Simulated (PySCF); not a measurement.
A GIAO shielding run with PySCF (density fitting, non-relativistic, gas phase) on `C#C[SiH2]/C=C\F`, C4H5FSi:

```
$ OMP_NUM_THREADS=1 python probes_run.py task.json out

{"job": {"kind": "nmr", "xc": "B97-2", "basis": "pcSseg-2", "pop": false}, "charge": 0, "multiplicity": 1}
C      2.985047    -0.868915     0.555433
C      1.953528    -0.227660     0.481095
Si     0.398610     0.744385     0.367459
C     -1.022353    -0.445852     0.122534
C     -2.287394    -0.047117     0.029805
F     -2.627908     1.238948     0.106099
H      3.897765    -1.434624     0.620140
H      0.232517     1.532110     1.623393
H      0.510210     1.695172    -0.776824
H     -0.839219    -1.521413     0.047852
H     -3.162370    -0.690663    -0.112612
```

Hardware: 1 thread of an Arm Neoverse V1, shared host.

Q: How large is the calculation?

A: 52 electrons, 293 basis functions and 805 auxiliary functions.

Q: How long does it take, and how much memory does it need?

A: 39 s of wall time, with 14 SCF cycles and 5 response iterations; peak memory 1.1 GiB. Times on a shared host scatter by some tens of per cent.

Q: And these other runs on the same molecule and hardware: GIAO shielding at B3LYP/pcSseg-2; GIAO shielding at B97-D/pcSseg-2; GIAO shielding at BLYP/pcSseg-2; GIAO shielding at BP86/pcSseg-2; GIAO shielding at HF/pcSseg-2; GIAO shielding at KT2/pcSseg-2?

A: B3LYP/pcSseg-2: 293 functions, 45 s; B97-D/pcSseg-2: 293 functions, 58 s; BLYP/pcSseg-2: 293 functions, 71 s; BP86/pcSseg-2: 293 functions, 68 s; HF/pcSseg-2: 293 functions, 30 s; KT2/pcSseg-2: 293 functions, 64 s.
